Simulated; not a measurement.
Results of a calculation; reference values are marked as such.
All-electron atom: In10+ in [Ar] 3d10 4s2 4p5 4d3 5d1 (not the ground configuration). Level of theory: Dirac Kohn-Sham, PBEsol, spin-unpolarised, spherical densities, point nucleus; open shells are shared between the two j in proportion to 2j + 1 (a radial shooting solver on a logarithmic mesh with Libxc functionals).

Unscreened Slater integrals over Kohn-Sham orbitals (cm^-1). Large and small components are both included.

\begin{tabular}{lr}
integral & value \\ \hline
F0(5d5/2,5d5/2) & 101600 \\
F2(5d5/2,5d5/2) & 53831 \\
F4(5d5/2,5d5/2) & 37322 \\
F0(5d5/2,5d3/2) & 101840 \\
F2(5d5/2,5d3/2) & 53951 \\
G2(5d5/2,5d3/2) & 53934 \\
G4(5d5/2,5d3/2) & 37392 \\
F0(5d5/2,4d5/2) & 125900 \\
F2(5d5/2,4d5/2) & 39794 \\
F4(5d5/2,4d5/2) & 20299 \\
G0(5d5/2,4d5/2) & 9987.2 \\
G2(5d5/2,4d5/2) & 12729 \\
G4(5d5/2,4d5/2) & 10910 \\
F0(5d5/2,4d3/2) & 126070 \\
F2(5d5/2,4d3/2) & 39622 \\
G2(5d5/2,4d3/2) & 12744 \\
G4(5d5/2,4d3/2) & 10896 \\
F0(5d3/2,5d3/2) & 102070 \\
F2(5d3/2,5d3/2) & 54077 \\
F0(5d3/2,4d5/2) & 126370 \\
F2(5d3/2,4d5/2) & 40079 \\
G2(5d3/2,4d5/2) & 12730 \\
G4(5d3/2,4d5/2) & 10936 \\
F0(5d3/2,4d3/2) & 126540 \\
F2(5d3/2,4d3/2) & 39905 \\
G0(5d3/2,4d3/2) & 10037 \\
G2(5d3/2,4d3/2) & 12772 \\
F0(4d5/2,4d5/2) & 212540 \\
F2(4d5/2,4d5/2) & 109680 \\
F4(4d5/2,4d5/2) & 73949 \\
F0(4d5/2,4d3/2) & 213290 \\
F2(4d5/2,4d3/2) & 110030 \\
G2(4d5/2,4d3/2) & 109930 \\
G4(4d5/2,4d3/2) & 74116 \\
F0(4d3/2,4d3/2) & 214060 \\
F2(4d3/2,4d3/2) & 110400 \\
\end{tabular}

The calculation behind this took 0.2 s of wall time on one thread of Arm Neoverse N1. The host was shared with other jobs.
